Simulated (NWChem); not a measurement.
System: CH₆BFO; SMILES of its parts BF.CO

```xyz
10

B     -0.6057    -0.9501    -0.2438
H     -0.5393    -0.8232    -1.4630
H     -1.6855    -1.2733     0.2307
F      0.5042    -1.5064     0.3313
C      0.5897     1.4085    -0.1688
O     -0.5225     0.6476     0.2969
H      0.5381     1.5549    -1.2583
H      1.4797     0.8192     0.0776
H      0.6229     2.3724     0.3574
H     -1.3614     1.0798     0.0909
```
Atoms are numbered in this order, from 1.

Computed with NWChem. The geometry was optimised at PBE0/def2-SVP. Isolated, static molecule.

GIAO at PBE/pcSseg-1: principal shieldings of O6 are 221.8, 252.8, 359.4 ppm; an isolated water molecule has σ = 334.6 ppm at the same levels.

Find the isotropic 17O shift, its principal values, the span and the skew.


1. σ(iso) = one third of the sum = 278.0 ppm.
2. δ = σ(reference) − σ = 56.6 ppm against water.
3. δ11, δ22, δ33 = 112.8, 81.8, -24.8 ppm.
4. Span Ω = δ11 − δ33 = 137.6 ppm; skew κ = 3(δ22 − δ(iso))/Ω = 0.55.
